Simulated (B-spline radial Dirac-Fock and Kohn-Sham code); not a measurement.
# Dipole and non-dipole photoemission parameters of Rn 4d5/2

System: the free radon atom in the configuration [Xe] 4f14 5d10 6s2 6p6; threshold 541.0 eV (tabulated edge). The computed values come from a radial atomic solver: Dirac-Hartree-Slater photoionisation with a Latter tail; cross sections with all multipoles, angular parameters from the dipole term and its interference with E2.

The run's input, task.json:

```json
{"items": [{
  "Z": 86,
  "q": 0,
  "cfg": [[1, 0, 2], [2, 0, 2], [2, 1, 6], [3, 0, 2], [3, 1, 6], [3, 2, 10], [4, 0, 2], [4, 1, 6], [4, 2, 10], [4, 3, 14], [5, 0, 2], [5, 1, 6], [5, 2, 10], [6, 0, 2], [6, 1, 6]],
  "A": 222,
  "rrms": 5.6915,
  "do": "xps",
  "hv": [50.8, 89.3, 96.4, 100, 139.0, 162.0, 200, 215.0, 217.0, 517.0, 707.0, 961.0, 1000, 1070.0, 1140.0, 1150.0, 1160.0, 1450.0, 1590.0, 1910.0, 2000, 2040.0, 3520.0, 3830.0, 4550.0, 5414.7, 6360.0, 8047.8, 9251.7, 12000],
  "edges": {"K": 98404.0, "L1": 18049.0, "L2": 17337.0, "L3": 14619.0, "M1": 4482.0, "M2": 4159.0, "M3": 3538.0, "M4": 3022.0, "M5": 2892.0, "N1": 1097.0, "N2": 929.0, "N3": 768.0, "N4": 567.0, "N5": 541.0, "N6": 238.0, "N7": 238.0, "O1": 214.0, "O2": 164.0, "O3": 127.0}
}]}
```

Run with: `python xray2_run.py task.json out`

For linearly polarised light dσ/dΩ = σ/(4π) [1 + β P₂(cos θ) + (δ + γ cos²θ) sin θ cos φ], with θ from the polarisation vector and φ the angle between the beam and the projection of the electron momentum on the plane normal to the polarisation.

| hν (eV) | σ (kb) | β | γ | δ |
| --- | --- | --- | --- | --- |
| 707 | 379 | -0.251 | -0.122 | 0.155 |
| 961 | 343 | 0.542 | 0.212 | 0.093 |
| 1000 | 333 | 0.615 | 0.220 | 0.080 |
| 1070 | 312 | 0.725 | 0.215 | 0.060 |
| 1140 | ? | ? | ? | ? |
| 1150 | 289 | 0.826 | 0.192 | 0.043 |
| 1160 | 286 | 0.837 | 0.188 | 0.041 |
| 1450 | 212 | 1.067 | 0.067 | 0.013 |
| 1590 | 184 | 1.135 | 0.019 | 0.009 |
| 1910 | 134 | 1.236 | -0.045 | 0.008 |
| 2000 | 123 | 1.256 | -0.053 | 0.008 |
| 2040 | 119 | 1.264 | -0.055 | 0.009 |
| 3520 | 36.5 | 1.358 | 0.123 | 0.034 |
| 3830 | 29.8 | 1.357 | 0.188 | 0.040 |
| 4550 | 19.3 | 1.345 | 0.344 | 0.053 |
| 5414.7 | 12.2 | 1.321 | 0.530 | 0.068 |
| 6360 | 7.80 | 1.289 | 0.721 | 0.085 |
| 8047.8 | 3.95 | 1.229 | 1.023 | 0.116 |
| 9251.7 | 2.60 | 1.186 | 1.211 | 0.138 |
| 12000 | 1.15 | 1.098 | 1.565 | 0.188 |

Q: Give the values at 1140 eV.

A: σ = 292 kb, β = 0.815, γ = 0.196, δ = 0.045.
